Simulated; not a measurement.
The numbers below are computed, except where a source is named.
All-electron atom: Am92+ in [He] 2s1. Level of theory: scalar-relativistic Kohn-Sham, LDA (Slater exchange, VWN5 correlation), spin-polarised, spherical densities, finite nucleus; open shells are filled with parallel spins first (spin-orbit coupling, left out, can overturn this in heavy ions); Fermi nuclear charge, rms radius 5.9048 fm (a radial shooting solver on a logarithmic mesh with Libxc functionals).

Normalised radial functions P(r) = r R(r), r in bohr:

```
   r/bohr * 2s down (the largest magnitude, 4.52, reaches the edge; | marks zero)
0.0007654                             |      *
0.0008425                             |      *
  0.00092                             |       *
 0.001013                             |       *
 0.001115                             |        *
 0.001217                             |        *
  0.00134                             |        *
 0.001463                             |         *
 0.001611                             |         *
 0.001759                             |          *
 0.001936                             |          *
 0.002131                             |           *
 0.002327                             |            *
 0.002562                             |            *
 0.002797                             |            *
 0.003079                             |             *
 0.003362                             |             *
 0.003701                             |              *
 0.004074                             |              *
 0.004449                             |              *
 0.004897                             |              *
 0.005348                             |              *
 0.005886                             |              *
 0.006428                             |              *
 0.007075                             |             *
 0.007788                             |            *
 0.008505                             |            *
 0.009362                             |          *
  0.01022                             |         *
  0.01125                             |       *
  0.01229                             |     *
  0.01353                             |   *
  0.01489                             |*
  0.01626                            *|
   0.0179                         *   |
  0.01954                      *      |
  0.02151                   *         |
  0.02349                *            |
  0.02586             *               |
  0.02846          *                  |
  0.03108       *                     |
  0.03421     *                       |
  0.03736   *                         |
  0.04113  *                          |
  0.04491  *                          |
  0.04943  *                          |
  0.05441    *                        |
  0.05942     *                       |
  0.06541        *                    |
  0.07142          *                  |
  0.07862             *               |
  0.08585                *            |
   0.0945                   *         |
    0.104                     *       |
   0.1136                       *     |
    0.125                         *   |
   0.1365                          *  |
   0.1503                            *|
   0.1641                            *|
   0.1807                             *
```

2s down (empty): eigenvalue -35294 eV, 1 radial node at r = 0.0157 bohr, <r> = 0.0527 bohr, 90 % of the charge inside 0.0821 bohr.

The run behind this needed 0.03 s (wall time) on one thread (processor not recorded).
